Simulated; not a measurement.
Name a neutral molecule of B, C, Ge and H with HOMO–LUMO gap (PBE0/def2-TZVPP) between 5.80 and 6.10 eV and HOMO energy (B3LYP/def2-TZVPP) between -7.65 and -7.35 eV (PBE0-D4/def2-TZVP geometry).

`C[BH][GeH2][CH3]` (5.86 eV, -7.36 eV); `CC[BH][GeH3]` (6.00 eV, -7.60 eV). Other molecules can fit too; these were computed, each in one conformer that needn't be the lowest.

B3LYP here is the variant with VWN-RPA as its local correlation; programs differ in this.

Wall-clock times of runs on species here: PBE0-D4/def2-TZVP relaxation (2 runs), 28 to 78 s each. They ran on 4 threads of Arm Neoverse V1. Shared hosts; development build.
